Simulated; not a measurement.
Initial-state core-level shifts of neutral uranium when its valence configuration changes from [Rn] 5f3 6d1 7s2. Method: Dirac Kohn-Sham, PBE, spin-unpolarised, spherical densities, point nucleus; open shells are shared between the two j in proportion to 2j + 1; computed with a radial shooting solver on a logarithmic mesh with Libxc functionals. Shifts are changes of the shell-averaged eigenvalues in eV (positive: less bound).

| valence | 3s | 3p | 4s | 5p |
|---|---|---|---|---|
| 5f2 6d2 7s2 | -4.752 | -4.748 | -4.698 | -4.492 |
| 5f3 6d1.5 7s1.5 | +0.409 | +0.409 | +0.408 | +0.413 |
| 5f3 6d0.5 7s2 7p0.5 | -1.158 | -1.158 | -1.158 | -1.162 |
| 5f1 6d3 7s2 | -10.062 | -10.052 | -9.922 | -9.399 |
| 5f3 6d1 7p2 | -2.546 | -2.546 | -2.551 | -2.552 |
| 5f2 6d4 | -2.881 | -2.877 | -2.835 | -2.622 |
| 5f3 6d2.5 7s0.5 | +1.074 | +1.074 | +1.071 | +1.088 |
| 5f5 6d0.5 7p0.5 | +4.964 | +4.960 | +4.929 | +4.808 |
| 5f1 6d1 7s2 7p2 | -15.692 | -15.682 | -15.525 | -14.946 |

Cost: 10 timed runs behind this took 0.18 to 2.1 s of wall time each (median 0.2 s), on one thread (processor not recorded).
